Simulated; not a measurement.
Md3+, 98 electrons, occupied as [Rn] 5f12.

Method: Dirac Kohn-Sham, PBE, spin-unpolarised, spherical densities, finite nucleus; open shells are shared between the two j in proportion to 2j + 1; Fermi nuclear charge, rms radius 5.89 fm (estimated from 0.836 A^(1/3) + 0.57 fm); computed with a radial shooting solver on a logarithmic mesh with Libxc functionals.

Energy parts (eV):
part                       energy
total                  -974423.64
kinetic                1263202.34
electron-nucleus      -2577800.58
Hartree                 355712.81
exchange-correlation    -15538.20

Orbitals (lengths in bohr, moments of r in powers of bohr; r(max) is where P^2 peaks):
orbital,occ.,eigenvalue (eV),<r^4>,<1/r>,r(max),<r^2>,small-component weight
1s1/2,2,-145794.9,1.174e-07,146.4,0.006779,0.0001990,1.59e-01
2s1/2,2,-28271.05,0.00001510,37.89,0.04183,0.002882,3.82e-02
2p1/2,2,-27397.88,8.324e-06,37.99,0.02891,0.001934,3.85e-02
2p3/2,4,-21239.65,0.00001881,25.42,0.03909,0.003088,3.11e-02
3s1/2,2,-7362.920,0.0005366,13.61,0.1188,0.01874,1.33e-02
3p1/2,2,-6952.650,0.0004450,13.55,0.1092,0.01663,1.33e-02
3p3/2,4,-5499.467,0.0008031,10.21,0.1292,0.02264,1.11e-02
3d3/2,4,-4853.725,0.0004956,10.11,0.09855,0.01678,1.10e-02
3d5/2,6,-4576.718,0.0005824,9.509,0.1037,0.01835,1.05e-02
4s1/2,2,-1994.051,0.01041,5.839,0.2633,0.08529,5.00e-03
4p1/2,2,-1801.594,0.01031,5.737,0.2583,0.08393,4.91e-03
4p3/2,4,-1405.344,0.01736,4.593,0.2959,0.1094,4.07e-03
4d3/2,4,-1101.725,0.01725,4.421,0.2824,0.1062,3.85e-03
4d5/2,6,-1031.783,0.01976,4.209,0.2927,0.1139,3.66e-03
4f5/2,6,-631.6988,0.01815,3.974,0.2437,0.1025,3.31e-03
4f7/2,8,-612.1527,0.01935,3.894,0.2482,0.1060,3.24e-03
5s1/2,2,-482.4368,0.1678,2.656,0.5345,0.3468,1.75e-03
5p1/2,2,-402.2008,0.1924,2.546,0.5446,0.3683,1.65e-03
5p3/2,4,-298.6663,0.3285,2.106,0.6190,0.4806,1.33e-03
5d3/2,4,-181.1681,0.4994,1.888,0.6535,0.5774,1.10e-03
5d5/2,6,-165.8764,0.5835,1.802,0.6766,0.6232,1.03e-03
6s1/2,2,-91.0731,3.950,1.110,1.116,1.659,4.30e-04
6p1/2,2,-66.6882,6.119,0.9918,1.204,2.034,3.49e-04
6p3/2,4,-50.0391,12.25,0.8061,1.415,2.871,2.45e-04
5f5/2,5.14286,-36.7241,3.174,1.303,0.7925,1.256,5.79e-04
5f7/2,6.85714,-34.4526,3.669,1.264,0.8092,1.340,5.49e-04

The highest occupied level is 5f7/2 at -34.453 eV. For comparison, the ionisation energy in NIST's Atomic Spectra Database is 40.0 eV (semi-empirical). In exact Kohn-Sham theory the highest level is minus the ionisation energy, but local and semilocal functionals leave it too shallow, through self-interaction and a potential that decays too fast; potentials with the right tail come closer. The density falls to 0.001 e/bohr^3 at r = 3.30 bohr. Summed over all electrons, <r^2> = 47.63 bohr^2, which gives a Langevin (diamagnetic) susceptibility term of -37.7 x 10^-6 cm^3/mol.

Beside tabulated values, note that spin-unpolarised runs miss the spin-polarisation part of the exchange energy of open shells.

The run behind this took 0.18 s of wall time on one thread (processor not recorded).
